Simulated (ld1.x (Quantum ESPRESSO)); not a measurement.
## Plane-wave convergence, RRKJ potential for W

```
Element                 : W (Z = 74)
Generator               : ld1.x (Quantum ESPRESSO) 7.5
Type                    : norm-conserving RRKJ (Kleinman–Bylander form)
Functional              : PBE
Relativity              : scalar-relativistic
Frozen core             : [Kr] 4d10
Valence charge          : 28
Reference configuration : 4f14 5s2 5p6 5d4 6s2 6p0
Partial waves           : 5s (bound): rc 1.10 bohr; 5p (bound): rc 1.85 bohr; 5d (bound): rc 2.70 bohr; 4f (bound): rc 1.10 bohr
Local potential         : all-electron potential smoothed inside 1.20 bohr (lloc = -2)
Core correction         : none
rho0                    : 0.02
```

Occupied shells without a wave of their own: 6s. They enter only through the test configuration that unscreens the potential.

The pseudo-atom Hamiltonian at the reference potential is diagonalised in spherical Bessel functions j_l(qr) that vanish at 20 bohr, with q² up to the cutoff. All-electron valence levels (Ry): 5s -5.8117, 6s -0.4199, 5p -3.1753, 6p -0.1001, 5d -0.3293, 4f -2.4407.

Q: How do the lowest levels (Ry) of each channel move with the cutoff, and are there ghosts?

A:

| cutoff (Ry) | s #1 | s #2 | p #1 | p #2 | d #1 | f #1 | Σ f·Δε (mRy) |
| --- | --- | --- | --- | --- | --- | --- | --- |
| 8 | -4.2913 | -0.2808 | -2.5731 | -0.0627 | -0.1030 | 0.1094 | 43545.3 |
| 25 | -5.2714 | -0.3590 | -3.1739 | -0.1037 | -0.3292 | 0.1094 | 36918.7 |
| 50 | -5.7151 | -0.4112 | -3.1752 | -0.1041 | -0.3293 | 0.1094 | 35919.0 |
| 100 | -5.7811 | -0.4194 | -3.1753 | -0.1041 | -0.3293 | 0.1087 | 35760.2 |
| 180 | -5.8115 | -0.4237 | -3.1753 | -0.1041 | -0.3293 | -2.4329 | 108.1 |
| 400 | -5.8118 | -0.4238 | -3.1753 | -0.1041 | -0.3293 | -2.4406 | 0.0 |

Result: no extra level below or beside the all-electron valence levels (s, p, d, f tested); 10 mRy is reached at 260 Ry and 1 mRy at over 300 Ry.

1 of 7 tests not solved or not reliable.

Timing: the calculation behind this took 2.6 s (wall time) on one thread (processor not recorded).
